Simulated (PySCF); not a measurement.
# Orbital energies, ionisation energy and electron affinity

Ag(CO)(OH), CHAgO₂ (singlet state).
Cartesian coordinates in Å at the PBE0-D3(BJ)/def2-SVP level; atoms count from 1:
```
atom  x, y, z in Å
Ag1   -0.0123    0.1472   -0.1512
C2    -0.0866    0.1690    1.8094
O3    -0.1281    0.1531    2.9377
O4     0.0504    0.2017   -2.1043
H5     0.1766   -0.6711   -2.4916
```

Level: CAM-B3LYP/def2-SVPD (PySCF). Frontier orbitals with their largest atomic shares (Löwdin; up to four atoms above 4 %):

| orbital | ε (eV) | main atoms |
| --- | --- | --- |
| HOMO−3 | -11.99 | Ag1 100 % |
| HOMO−2 | -10.77 | Ag1 54 %, O4 31 %, C2 7 %, H5 5 % |
| HOMO−1 | -8.84 | O4 63 %, Ag1 27 %, H5 6 % |
| HOMO | -8.47 | ? |
| LUMO | -1.36 | C2 43 %, O3 30 %, Ag1 25 % |
| LUMO+1 | -1.29 | C2 43 %, O3 30 %, Ag1 24 % |
| LUMO+2 | 0.69 | Ag1 77 %, O4 11 %, C2 6 %, H5 5 % |

Question: What vertical ionisation energy does ΔSCF give, and how far is −ε(HOMO) from it?

Answer: ΔSCF: 9.37 eV (904 kJ/mol; threshold wavelength 132 nm); ⟨S²⟩ of the doublet left behind is 0.754, against 0.75 for a pure doublet. −ε(HOMO) is 8.47 eV, 0.90 eV below it. In exact Kohn–Sham theory the two would be equal; CAM-B3LYP (range-separated hybrid) falls short of its own ΔSCF value by 10 %. Holes in the HOMO−1 and HOMO−2 were tried too where these lie within 1.2 eV of the HOMO; the lowest converged state counts.

Question: On which atoms does the HOMO lie?

Answer: O4 (oxygen bonded to Ag and H) 80 %, Ag1 (silver bonded to C and O) 11 %, H5 (hydrogen on oxygen) 7 %, so more than half of it is on one atom. The HOMO−1 lies 0.37 eV lower.

Question: And the vertical electron affinity, the fundamental gap, Mulliken's electronegativity and the hardness (with the factor ½)?

Answer: EA = 0.37 eV by ΔSCF (−ε(LUMO) = 1.36 eV). IE − EA = 9.00 eV against an orbital gap of 7.11 eV; (IE + EA)/2 = 4.87 eV; (IE − EA)/2 = 4.50 eV. Parr's electrophilicity index (IE + EA)²/[8(IE − EA)] is 1.32 eV.

Question: The lowest singlet excitation (vertical TDDFT, same level) lies at 4.20 eV. How far is it below IE − EA?

Answer: IE − EA = 9.00 eV, so by 4.80 eV.

Question: What kinetic energy would electrons from this vertical process carry with Lyman-α light (10.199 eV)?

Answer: 10.20 − 9.37 = 0.83 eV.

Question: What total energies stand behind the ΔSCF value?

Answer: E(N) = -335.87877 Eh and E(N − 1) = -335.53445 Eh at the same geometry, 0.34432 Eh apart. With one more electron, E(N + 1) = -335.89249 Eh.

Geometry: PBE0-D3(BJ)/def2-SVP; no solvent, vibrations or thermal averaging. Atoms past krypton carry effective core potentials; spin–orbit coupling is left out.

These values come from a run that also computed excited states and ΔSCF ions. Time: 38 s of wall time. Hardware: one thread of an Arm Neoverse N1, no GPU (shared host).
